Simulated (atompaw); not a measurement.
## Building the PAW (atompaw) potential for praseodymium (PBE, scalar-relativistic).

atompaw 4.2.0.5 input, output lines left out:

```
Pr 59
GGA-PBE scalarrelativistic loggrid 2001 logderivrange -5 5 251
6 6 5 4 0 0
6 1 0
5 2 0
4 3 3
0 0 0
c
c
c
c
v
v
c
c
c
v
v
c
c
v
v
3
3.00 2.95 2.70 1.80
n
n
y
2.45
n
y
2.8
n
custom rrkj gramschmidtortho sinc
4 0.5 ultrasoft
2.10
2.00
2.80
3.00
3.00
3.00
1.20
1.20
```

All-electron outer shells of the reference configuration (PBE, scalar-relativistic, ld1.x):

```tsv
shell	level (eV)	outermost node (bohr)	outermost maximum (bohr)
4p	-215.23	0.32	0.60
4d	-110.50	0.30	0.64
5s	-39.03	0.74	1.35
5p	-21.47	0.79	1.53
6s	-3.46	1.81	3.85
5d	-2.02	0.91	2.28
4f	-1.25	–	0.69
6p	-1.24	2.18	5.13
```

Q: Does this generation succeed?

A: No. atompaw 4.2.0.5 stopped with "atompaw: The overlap operator has at least one negative eigenvalue!": the overlap operator built from these waves and projectors is not positive definite.

Time and hardware: the atompaw run behind this lasted 49 s of wall time on one thread (processor not recorded).
